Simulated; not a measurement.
All-electron atom: the polonium ion Po43+ in [Kr] 4d5.

Calculated with a radial shooting solver on a logarithmic mesh with Libxc functionals: Dirac Kohn-Sham, LB94 model potential, spin-unpolarised, spherical densities, finite nucleus; open shells fill j = l - 1/2 first; Fermi nuclear charge, rms radius 5.5628 fm.

Energy parts (Ry):
| part | energy |
|---|---|
| kinetic | 49903.9958 |
| electron-nucleus | -100678.3624 |
| Hartree | 9340.9940 |
(The LB94 potential has no energy functional, so no total or exchange-correlation energy is given.)

Orbitals (lengths in bohr, moments of r in powers of bohr; <r^-3> diverges for s and p1/2; r(max) is where P^2 peaks):
| orbital | occ. | eigenvalue (Ry) | <r^-3> | r(max) | <r^2> | small-component weight |
|---|---|---|---|---|---|---|
| 1s1/2 | 2 | -7007.962 | - | 0.009473 | 0.0003349 | 1.03e-01 |
| 2s1/2 | 2 | -1387.100 | - | 0.05542 | 0.005000 | 2.40e-02 |
| 2p1/2 | 2 | -1340.689 | - | 0.04032 | 0.003499 | 2.41e-02 |
| 2p3/2 | 4 | -1158.791 | 25630 | 0.04830 | 0.004673 | 2.11e-02 |
| 3s1/2 | 2 | -446.6071 | - | 0.1555 | 0.03181 | 8.23e-03 |
| 3p1/2 | 2 | -425.6049 | - | 0.1446 | 0.02876 | 8.20e-03 |
| 3p3/2 | 4 | -383.9421 | 6256 | 0.1603 | 0.03464 | 7.34e-03 |
| 3d3/2 | 4 | -349.6771 | 1102 | 0.1240 | 0.02623 | 7.20e-03 |
| 3d5/2 | 6 | -340.8231 | 890.0 | 0.1283 | 0.02780 | 6.97e-03 |
| 4s1/2 | 2 | -199.5507 | - | 0.3342 | 0.1313 | 3.44e-03 |
| 4p1/2 | 2 | -190.3531 | - | 0.3290 | 0.1291 | 3.38e-03 |
| 4p3/2 | 4 | -177.4006 | 1992 | 0.3554 | 0.1487 | 3.08e-03 |
| 4d3/2 | 4 | -162.7066 | 346.7 | 0.3384 | 0.1406 | 2.95e-03 |
| 4d5/2 | 1 | -159.9906 | 276.4 | 0.3457 | 0.1461 | 2.88e-03 |
| 5s1/2 | 0 | -113.4449 | - | 0.6065 | 0.3894 | 1.82e-03 |
| 5p1/2 | 0 | -109.0833 | - | 0.6095 | 0.3945 | 1.78e-03 |
| 5p3/2 | 0 | -103.5089 | 875.4 | 0.6458 | 0.4383 | 1.67e-03 |

The highest occupied level is 4d5/2 at -2176.8 eV. The density falls to 0.001 e/bohr^3 at r = 0.97 bohr. Summed over all electrons, <r^2> = 2.392 bohr^2, which gives a Langevin (diamagnetic) susceptibility term of -1.89 x 10^-6 cm^3/mol. For comparison, the ionisation energy in NIST's Atomic Spectra Database is 2177 eV (theoretical). In exact Kohn-Sham theory the highest level is minus the ionisation energy; the functional's error, spin-orbit coupling or QED terms that a run lacks, the filling of open shells and the uncertainty of a tabulated value can all part the two.

Beside tabulated values, note that spin-unpolarised runs miss the spin-polarisation part of the exchange energy of open shells.

Cost: the calculation behind this took 0.08 s on one thread (processor not recorded).
